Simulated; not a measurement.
Exchange energies: the exact (Fock) value of the Kohn-Sham orbitals and density-functional approximations, in hartree. Species: Bi [Hg] 6p3; Db12+ [Rn] 5f7; Cd+ [Kr] 4d10 5s1; Mo+ [Kr] 4d5; Rg [Rn] 5f14 6d10 7s1. All-electron calculation, non-relativistic Kohn-Sham, r2SCAN, spin-polarised, spherical densities, point nucleus; meta-GGA in the generalised Kohn-Sham scheme. Program: a radial shooting solver on a logarithmic mesh with Libxc functionals. Every spin shell is full or empty, so the densities are truly spherical. Functionals are evaluated on that one density, not self-consistently.

\begin{tabular}{lrrrrr}
functional & Bi & Db12+ & Cd+ & Mo+ & Rg \\ \hline
exact & -366.194 & -526.908 & -148.711 & -119.755 & -586.990 \\
LDA & -352.40 & -508.80 & -141.37 & -113.49 & -567.59 \\
B88 & -366.32 & -527.03 & -148.75 & -119.78 & -587.07 \\
PBE & -364.84 & -525.00 & -148.07 & -119.22 & -584.87 \\
PW91 & -366.25 & -526.92 & -148.70 & -119.74 & -586.98 \\
PW86 & -364.63 & -524.29 & -148.46 & -119.64 & -583.91 \\
OPTX & -373.17 & -538.30 & -150.49 & -120.99 & -600.09 \\
SOGGA & -359.58 & -518.15 & -145.27 & -116.84 & -577.54 \\
B86b & -366.08 & -526.63 & -148.71 & -119.76 & -586.62 \\
APBE & -366.96 & -527.77 & -149.18 & -120.17 & -587.84 \\
revTPSS & -362.81 & -522.10 & -147.36 & -118.70 & -581.68 \\
SCAN & -366.32 & -526.67 & -148.98 & -120.00 & -586.64 \\
r2SCAN & -365.47 & -525.50 & -148.59 & -119.68 & -585.40 \\
Tao-Mo & -363.06 & -522.41 & -147.53 & -118.85 & -582.00 \\
TASK & -359.58 & -518.11 & -145.36 & -116.95 & -577.46 \\
MVS & -366.45 & -526.95 & -148.84 & -119.83 & -587.06 \\
\end{tabular}

Cost: 5 timed runs behind this took 0.21 to 0.44 s of wall time each (median 0.31 s), on one thread (processor not recorded).
